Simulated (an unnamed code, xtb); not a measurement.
One start relaxed at several levels (xtb for GFN2-xTB, else the unnamed code in def2-TZVP with def2 ECPs; the unnamed code runs restricted): HfFCl3, start shape: seesaw, trans Cl/F.

```xyz
5

Hf     0.5275    -0.2410     0.1307
F      1.2869     1.3688     1.8252
Cl    -0.3792    -2.1630    -1.8923
Cl     0.3727     1.9176    -1.8506
Cl    -1.8080    -0.8825     1.7869
```
Charge 0, spin multiplicity 1.

Bonds are judged by distance (1.2 times the sum of covalent radii, 1.32 for bridging hydrogen, 1.5 where pieces are held stiffly; atoms across a flat four-ring of two O, N, S or halogen bridges, and doubly bridged s-block atoms, are not joined).

```csv
level,first stationary point,lowering from it (kcal/mol),final structure,point group,Cl–Hf bonds (Å),F–Hf bonds (Å),lowest mode (cm⁻¹),"rough cost (core-s, shared machine)"
GFN2-xTB,minimum,0.0,"same bonds, four-coordinate with largest angles of 119° and 118°",C3v,2.260,1.849,35,-
PBE,minimum,0.0,"same bonds, tetrahedral",C3v,2.337,1.897,97,90
PBE0,minimum,0.0,"same bonds, tetrahedral",C3v,2.326,1.881,99,200
```

Spin–orbit coupling is left out, which matters for heavy atoms.
